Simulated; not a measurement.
C5H5ClF6OsP2⁺, that is OsCpCl(PF3)2 with one electron fewer, relaxed as a doublet with UKS PBE-D4/def2-SVP, starting from the PBE-D4/def2-SVP geometry of the neutral singlet. Force threshold 0.03 eV/Å.

In the def2 sets Os takes a core potential; there is no spin–orbit coupling.

Start:

Cartesian coordinates in Å:
```
Os 0.249 -0.295 -0.050
C -1.837 -0.855 -0.750
C -1.772 0.543 -0.353
C -1.449 0.593 1.048
C -1.314 -0.774 1.525
C -1.542 -1.642 0.409
H -2.072 -1.236 -1.750
H -1.989 1.404 -0.996
H -1.371 1.501 1.658
H -1.078 -1.088 2.549
H -1.428 -2.733 0.422
Cl 1.616 -2.288 -0.247
P 1.846 0.603 1.174
F 2.195 -0.057 2.595
F 1.624 2.105 1.709
F 3.339 0.780 0.621
P 1.074 0.590 -1.886
F 2.250 -0.056 -2.760
F 1.656 2.091 -1.848
F 0.003 0.811 -3.071
```

```
step  energy (eV)  largest force component (eV/Å)  SCF passes
   1  -55076.7196                           3.263          27
   2  -55076.9106                           1.694          33
   3  -55077.0338                           0.594          30
   4  -55077.0545                           0.344          29
   5  -55077.0611                           0.040          27
   6  -55077.0615                           0.015          26
```

Force components are those of the run's own axes.

End:

```tsv
atom	x (Å)	y (Å)	z (Å)
Os1	0.282	-0.425	-0.060
C2	-1.850	-0.846	-0.741
C3	-1.747	0.540	-0.336
C4	-1.420	0.572	1.056
C5	-1.320	-0.792	1.528
C6	-1.571	-1.660	0.411
H7	-2.107	-1.209	-1.745
H8	-1.928	1.414	-0.976
H9	-1.297	1.479	1.664
H10	-1.099	-1.108	2.557
H11	-1.543	-2.758	0.431
Cl12	1.618	-2.314	-0.273
P13	1.861	0.646	1.136
F14	2.182	0.015	2.554
F15	1.526	2.137	1.563
F16	3.322	0.827	0.551
P17	1.109	0.605	-1.877
F18	2.291	-0.043	-2.703
F19	1.656	2.088	-1.711
F20	0.036	0.831	-3.029
```

By distances, no bond broke or formed. The bond that changes most is Os1–Cl12, from 2.42 to 2.32 Å (atoms count from 1).

No frequencies were taken in this run, so the end may be a saddle point.

It took 72 s on 6 threads of Intel Xeon on a shared host.
